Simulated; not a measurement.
Species: C2H4N, net charge 0, doublet state. It need not be the lowest isomer of its formula. SMILES: N(=C)[CH2]

Atoms: C1, N2, C3, H4, H5, H6, H7. Bonds: C1-N2, C1-H4, C1-H5, N2-C3, C3-H6, C3-H7.

Optimised bond lengths (Å) and angles (degrees) at several levels: HF/def2-TZVP with the program; SVWN5/def2-TZVP with the program; PBE/def2-TZVP with the program; r2SCAN/def2-TZVP with the program; PBE0/def2-TZVP with the program; wB97X-V/def2-TZVP with the program; MP2/def2-TZVP with the program.

```csv
coordinate,HF/def2-TZVP,SVWN5/def2-TZVP,PBE/def2-TZVP,r2SCAN/def2-TZVP,PBE0/def2-TZVP,wB97X-V/def2-TZVP,MP2/def2-TZVP
C1-N2,1.317,1.309,1.323,1.318,1.313,1.317,1.306
C1-H4,(withheld),1.095,1.092,1.084,1.084,1.085,1.081
C1-H5,(withheld),1.108,1.104,1.096,1.095,1.095,1.092
N2-C3,1.317,1.309,1.323,1.318,1.313,1.317,1.306
N2-C1-H4,118.8,119.3,118.8,118.8,118.9,118.9,119.0
N2-C1-H5,(withheld),121.7,122.5,122.3,122.3,122.1,122.0
```

Question: Some entries are withheld; supply them.

Answer: 
- C1-H4, HF/def2-TZVP: 1.073
- C1-H5, HF/def2-TZVP: 1.081
- N2-C1-H5, HF/def2-TZVP: 122.2
